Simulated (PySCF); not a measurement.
**Ionisation energy of At⁺ by level of theory**

At⁺ [Xe] 4f14 5d10 6s2 6p4 (3P) → At²⁺ [Xe] 4f14 5d10 6s2 6p3 (4S), as a difference of total energies. Calculation: PySCF 2.14, in x2c-QZVPPall; the spin-free X2C one-electron Hamiltonian (Gaussian nucleus). The calculations carry no spin-orbit coupling.

```csv
method,ionisation energy (eV)
UHF,16.654
r2SCAN0,17.718
BP86,17.927
```

Spin-orbit coupling is strong in these open shells (close to jj coupling). The scalar numbers leave it out and a first-order estimate fails, so it can dominate the gap to the real levels.

For comparison: 17.88 ± 0.02 eV (semi-empirical (NIST evaluation); NIST Atomic Spectra Database, ionization energies).
